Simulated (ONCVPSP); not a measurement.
## Pseudopotential generation for indium: ONCV, LDA (Perdew-Zunger), fully relativistic.

ONCVPSP 4.0.1 was run on this input:

```
# ATOM AND REFERENCE CONFIGURATION
# atsym  z   nc   nv     iexc    psfile
  In 49.00    9    1        3      upf
#
#   n    l    f
    1    0    2.00
    2    0    2.00
    2    1    6.00
    3    0    2.00
    3    1    6.00
    3    2   10.00
    4    0    2.00
    4    1    6.00
    4    2   10.00
    5    0    2.00
#
# PSEUDOPOTENTIAL AND OPTIMIZATION
# lmax
    1
#
#   l,   rc,      ep,       ncon, nbas, qcut
    0    1.95    0.00    3    7    3.50
    1    1.55    0.05    3    7    5.20
#
# LOCAL POTENTIAL
# lloc, lpopt,  rc(5),   dvloc0
    4    5    1.35    0.00
#
# VANDERBILT-KLEINMAN-BYLANDER PROJECTORs
# l, nproj, debl
    0    2    2.50
    1    2    3.30
#
# MODEL CORE CHARGE
# icmod, fcfact, rcfact
    3    3.75    1.30
#
# LOG DERIVATIVE ANALYSIS
# epsh1, epsh2, depsh
   -2.00    5.00    0.02
#
# OUTPUT GRID
# rlmax, drl
    6.00    0.01
#
# TEST CONFIGURATIONS
# ncnf
    4
# nvcnf
#   n    l    f
    2
    5    0    2.00
    5    1    1.00
#
    1
    5    0    1.00
#
    2
    5    0    2.00
    5    1    0.50
#
    2
    5    0    1.00
    5    1    1.00
#
```

Command:

```bash
oncvpspr.x < In.dat > In.out
```

Output (shortened: citation, most of the input echo, consistency checks and plot data are left out):

```
ONCVPSP  (Optimized Norm-Conservinng Vanderbilt PSeudopotential)
relativistic version 4.0.1

#   n    l    f        energy (Ha)
    1    0    2.00    -1.0183676D+03
    2    0    2.00    -1.5270648D+02
    2    1    6.00    -1.3476825D+02    -1.4250658D+02
    3    0    2.00    -2.9184567D+01
    3    1    6.00    -2.3665052D+01    -2.5062663D+01
    3    2   10.00    -1.6059572D+01    -1.6346241D+01
    4    0    2.00    -4.6651032D+00
    4    1    6.00    -3.0681922D+00    -3.3155195D+00
    4    2   10.00    -9.5179928D-01    -9.8374010D-01
    5    0    2.00    -5.6247159D-01

Reference configufation results
  iterations    22
  all-electron total energy (Ha)   -5.87781559D+03

Begin loop to  construct optimized pseudo wave functions
and semi-local pseudopoentials for all angular momenta

   Wellstate for l =  0  n =  7 kap= -1
     eigenvalue =   1.9375
     asymptotic potential =   2.4375
     half-point radius =  3.8331

Calculating optimized projector #   1

 for l=   0

    Fraction of norm inside rc  0.288267
    Optimizing pswf for qcut=   3.50 a_B^-1,  ecut=   6.12 Ha
    Residual kinetic energy error=  3.92D-04 Ha
 ERROR pspot:  first pseudo wave function has node,          program will stop
 ERROR pspot: try changing psp parameters for this l
```

The run stopped because the optimised pseudo-wave of the first projector has a node, so the radial equation cannot be inverted for a potential.

The run took about 0.21 s on one core of a shared server CPU.
